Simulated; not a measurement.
AlF₃, singlet, at a GFN2-xTB geometry (such geometries of metal compounds can be far from the true shape).

Here is a job for the program.
Input:
```yaml
crystal:
  periodic: [false, false, false]
  atoms:
    - {symbol: Al, position_ang: [0.00000000, -0.00000000, -0.00000000]}
    - {symbol: F, position_ang: [-0.02093275, 1.63085400, 0.03791596]}
    - {symbol: F, position_ang: [1.42318261, -0.79710311, -0.02717492]}
    - {symbol: F, position_ang: [-1.40224986, -0.83375089, -0.01074104]}
basis:
  gaussian:
    orbitals: 6-31G
magnetization: {spin_polarized: false}
correlation: {method: ccsd_t, diis_vectors: 2}
```

What does this run give for the number of basis functions, total energy, coupled-cluster correlation energy (without the perturbative part), T1 diagnostic?


The number of basis functions comes out as 40. The total energy comes out as -1081.491831 Ry and the coupled-cluster correlation energy (without the perturbative part) is -0.4009 Eh. The T1 diagnostic comes out as 0.014.
